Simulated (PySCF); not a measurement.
(Me2Al-mu-SeH)2, C4H14Al2Se2.
Cartesian coordinates in Å at the PBE0-D3(BJ)/def2-SVP level; atoms count from 1:
```xyz
22
C4H14Al2Se2 angstrom
Al     0.6011    1.1649    1.0065
C      0.4033    1.3237    2.9476
C      1.5609    2.3961   -0.1750
Se    -1.6877    0.8788   -0.0212
Al    -0.5882   -1.1517   -1.0416
C     -1.6657   -2.7318   -0.6240
C      0.0296   -0.5864   -2.8106
Se     1.4610   -1.1411    0.4381
H     -0.1180    2.2596    3.2111
H     -0.1692    0.4928    3.3911
H      1.3881    1.3477    3.4439
H      1.1040    3.3998   -0.1445
H      1.5682    2.0717   -1.2282
H      2.6118    2.5054    0.1420
H     -2.2392    0.1418    1.1273
H     -2.6303   -2.7014   -1.1588
H     -1.1492   -3.6554   -0.9359
H     -1.8880   -2.8258    0.4514
H      0.6406   -1.3752   -3.2814
H      0.6428    0.3296   -2.7838
H     -0.8247   -0.3913   -3.4804
H      0.7845   -1.7965    1.5694
```

Method: TDDFT B3LYP/def2-SVPD, vertical, gas phase, core orbitals frozen in the response in PySCF. The B3LYP/def2-SVPD calculation is non-relativistic and has no spin–orbit coupling, an omission that weighs most on selenium.

Transition dipole moments from the ground state, in atomic units and in the frame of the coordinates above (overall signs are arbitrary), for the states with f of 0.002 or more among the lowest 12:

```
state  E (eV)      μx      μy      μz
   S1   5.585  -0.119  -0.227  -0.202
   S2   5.780  -0.274   0.182  -0.040
   S3   6.013   0.253   0.304  -0.383
   S4   6.018   0.025   0.098   0.264
   S7   6.382  -0.386  -0.737  -0.657
   S9   6.567  -0.300   0.196  -0.035
  S12   6.605  -0.100   0.058  -0.011
```

Work out the oscillator strengths.

f = (2/3) ΔE |μ|² with ΔE in hartree (27.2114 eV).

```tsv
state	|μ|² (au)	|μ| (D)	f
S1	0.106	0.83	0.015
S2	0.110	0.84	0.016
S3	0.303	1.40	0.045
S4	0.080	0.72	0.012
S7	1.123	2.69	0.176
S9	0.129	0.91	0.021
S12	0.014	0.30	0.002
```

What angle do the transition dipoles of S1 and S2 make?

|cos θ| = |μa·μb| / (|μa| |μb|) = 0.00, so θ ≈ 90° (taken between 0 and 90°, since the signs are arbitrary).

What peak molar absorption coefficient would the strongest computed level give as a lone Gaussian band 0.4 eV wide at half height?

ε(max) = 2.175×10⁸ f / FWHM, with the width in cm⁻¹. S7: 2.175×10⁸ × 0.1757 / 3226 ≈ 12000 L mol⁻¹ cm⁻¹.

One conformer stands for the species.

Timing: the TDDFT B3LYP/def2-SVPD run behind this (22 atoms in its input) took 57 s of wall time on 2 threads of AMD EPYC 9R45, with a peak memory of 2.1 GiB. The host was shared with other jobs, which can slow a run.
